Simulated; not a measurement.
The americium ion Am58+, 37 electrons, occupied as [Kr] 4d1. Calculated with a radial shooting solver on a logarithmic mesh with Libxc functionals: Dirac Kohn-Sham, PBE, spin-unpolarised, spherical densities, point nucleus; open shells are shared between the two j in proportion to 2j + 1.

Normalised radial functions P(r) = r R(r) (large component), r in bohr:

```
   r/bohr * 4p1/2 (the largest magnitude, 2.24, reaches the edge; | marks zero)
 0.001373                             |*
 0.001547                             |*
 0.001731                             |*
 0.001952                             | *
   0.0022                             | *
 0.002481                             | *
 0.002797                             | *
 0.003154                             |  *
 0.003528                             |  *
 0.003977                             |  *
 0.004485                             |   *
 0.005056                             |   *
 0.005701                             |    *
 0.006428                             |    *
 0.007247                             |     *
 0.008106                             |     *
  0.00914                             |      *
  0.01031                             |       *
  0.01162                             |        *
   0.0131                             |         *
  0.01477                             |         *
  0.01652                             |          *
  0.01863                             |           *
    0.021                             |           *
  0.02368                             |           *
   0.0267                             |           *
   0.0301                             |          *
  0.03367                             |         *
  0.03796                             |      *
   0.0428                             |    *
  0.04826                             |*
  0.05441                          *  |
  0.06135                      *      |
  0.06862                  *          |
  0.07737               *             |
  0.08724             *               |
  0.09836            *                |
   0.1109              *              |
    0.125                  *          |
    0.141                        *    |
   0.1577                             | *
   0.1778                             |         *
   0.2005                             |                 *
    0.226                             |                       *
   0.2548                             |                          *
   0.2873                             |                          *
   0.3214                             |                       *
   0.3624                             |                  *
   0.4086                             |             *
   0.4606                             |        *
   0.5194                             |    *
   0.5856                             | *
    0.655                             |*
   0.7385                             *
   0.8327                             *
   0.9388                             *
```

4p1/2: eigenvalue -4210.1 eV, 2 radial nodes at r = 0.0501, 0.153 bohr, <r> = 0.272 bohr, 90 % of the charge inside 0.391 bohr.

Cost: the run behind this took 0.11 s of wall time on one thread (processor not recorded).
